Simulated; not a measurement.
Reactions of trichlorosilane.

Gas-phase electronic energies from the program, PBE0-D4/def2-TZVP geometries. CCSD(T)/CBS adds triple-zeta CCSD(T) − MP2 to the extrapolated MP2 energy (def2 sets, frozen cores). This one scheme is used for every species. Each species was taken in one conformer, which may not be the lowest.

**Question.** Order these by ΔE at CCSD(T)/CBS, lowest first. (An estimate is asked.)
A. `Cl[SiH](Cl)Cl` + `N[SiH](O)O` → `O[SiH](O)N[SiH](Cl)Cl` + HCl
B. `Cl[SiH](Cl)Cl` + `OC(F)(F)F` → `FC(F)(F)O[SiH](Cl)Cl` + HCl
C. `Cl[SiH](Cl)Cl` + `C#CB(F)F` → `FB(F)[Si](Cl)(Cl)Cl` + `C#C`
D. `Cl[SiH](Cl)Cl` + `CC` → `CC[SiH](Cl)Cl` + HCl
E. `Cl[SiH](Cl)Cl` + `C=C[SiH2]S[SiH](F)F` → `C=C[SiH2]S[SiH](Cl)Cl` + `F[SiH](F)Cl`

**Answer.** E (-8.5 kJ/mol), B (+3.8 kJ/mol), A (+17.9 kJ/mol), C (+67.2 kJ/mol), D (+88.7 kJ/mol).

Largest T1 diagnostic: 0.014, for `C#CB(F)F`.

Wall-clock times of runs on species here: PBE0-D4/def2-TZVP vibrational analysis (9 runs), 1.5 s to 4.8 min each. They ran on 2 to 4 threads of AMD EPYC 7R13 or Arm Neoverse V2 (where recorded). Some shared hosts; development build.
